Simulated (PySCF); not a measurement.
Magnetic susceptibility: `C[Si@@H]1C[Si@@H]([SiH3])[SiH2]O1`, C2H12OSi4

Geometry (Å), atoms numbered from 1 in this order:
```xyz
19

C    -3.200    0.034    0.493
Si   -1.384   -0.455    0.689
C    -0.187    1.027    0.560
Si    1.263    0.574   -0.630
Si    3.227    0.414    0.589
Si    0.337   -1.347   -1.554
O    -0.970   -1.419   -0.563
H    -3.530    0.619    1.345
H    -3.834   -0.845    0.430
H    -3.365    0.624   -0.403
H    -1.129   -1.250    1.894
H     0.178    1.307    1.547
H    -0.718    1.902    0.183
H     1.354    1.681   -1.616
H     4.350   -0.031   -0.243
H     3.137   -0.535    1.704
H     3.662    1.681    1.186
H    -0.246   -1.360   -2.898
H     1.045   -2.612   -1.331
```

Method: GIAO PBE/pcSseg-1 magnetisability, rotational g tensor and spin-rotation constants, non-relativistic, gas phase (PySCF 2.14.0). Geometry: GFN2-xTB.

Problem. What are the magnetisability and the molar susceptibility?

Solution. Isotropic -1718 × 10⁻³⁰ J/T², or -103.5 × 10⁻⁶ cm³/mol; principal values -1815, -1732, -1608 × 10⁻³⁰ J/T², anisotropy 181 × 10⁻³⁰ J/T² (root of half the summed squared differences of the principal values). The susceptibility is in cgs units.

Problem. Split it along the inertial axes a, b, c into diamagnetic and paramagnetic parts about the centre of mass, with the quadrupole moment.

Solution. 
| axis | χ (10⁻⁶ cm³/mol) | diamagnetic (10⁻⁶ cm³/mol) | paramagnetic (10⁻⁶ cm³/mol) | summed x² of all electrons (Å²) | quadrupole Θ (D Å) |
| --- | --- | --- | --- | --- | --- |
| a | -104.5 | -776.7 | 672.2 | 370.6 | -1.12 |
| b | -102.5 | -1795.2 | 1692.7 | 130.5 | +2.38 |
| c | -103.5 | -2126.0 | 2022.6 | 52.5 | -1.26 |

Anisotropies 2χaa − χbb − χcc = -3.0 and 2χbb − χaa − χcc = +3.0 × 10⁻⁶ cm³/mol. Θ is traceless in Buckingham's convention.

Problem. And the rotational g tensor?

Solution. 
| axis | rotational constant (GHz) | g | nuclear part | electronic part |
| --- | --- | --- | --- | --- |
| a | 2.0079 | -0.0292 | 0.6049 | -0.6341 |
| b | 0.7446 | -0.0122 | 0.5799 | -0.5921 |
| c | 0.6149 | -0.0092 | 0.5751 | -0.5843 |

Asymmetric top; isotopes 12C, 1H, 16O, 28Si; no vibrational averaging.

The PySCF run behind this (19 atoms in its input) took 55 s of wall time on one thread of Arm Neoverse V1, with a peak memory of 0.81 GiB. The host was shared with other jobs, which can slow a run.
